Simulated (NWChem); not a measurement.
System: CH₄AlCl₃O; SMILES of its parts CO.[Cl][Al]([Cl])[Cl]

```xyz
10

Al    -0.0088     0.2061    -0.1999
Cl     1.9521    -0.4318    -0.6816
Cl    -0.1978     2.1554     0.6157
Cl    -1.5433    -0.5363    -1.4404
C      0.0242    -2.0678     1.7572
O     -0.3117    -0.7042     1.4752
H      1.1144    -2.1909     1.8169
H     -0.3725    -2.6632     0.9263
H     -0.4645    -2.3750     2.6907
H     -0.1821    -0.1093     2.2288
```
Atoms are numbered in this order, from 1.

Level: PBE0/def2-SVP (NWChem), optimised geometry, unscaled harmonic frequencies. 

| frequency (cm⁻¹) | IR intensity (km/mol) |
|---|---|
| 31 | 0.8 |
| 91 | 2.9 |
| 122 | 1.7 |
| 131 | 3.8 |
| 139 | 5.6 |
| 183 | 30.1 |
| 203 | 3.3 |
| 268 | 6.9 |
| 380 | 3.1 |
| 439 | 141.0 |
| 493 | 36.7 |
| 587 | 166.1 |
| 609 | 180.5 |
| 1057 | 33.5 |
| 1107 | 148.0 |
| 1177 | 0.8 |
| 1340 | 78.5 |
| 1462 | 2.1 |
| 1470 | 11.7 |
| 1478 | 19.4 |
| 3084 | 16.4 |
| 3201 | 3.7 |
| 3217 | 0.8 |
| 3821 | 153.1 |

* **zero-point energy**: 37.3 kcal/mol
* **thermal correction to the enthalpy at 298.15 K (with zero-point energy)**: 43.7 kcal/mol
* **heat capacity Cv**: 28.5 cal/(mol K)
* **entropy at 298.15 K and 1 atm (symmetry number 1)**: 98.9 cal/(mol K)
* **dipole moment**: 6.14 D

Rigid rotor and harmonic oscillator; modes under 100 cm⁻¹ make the entropy uncertain.
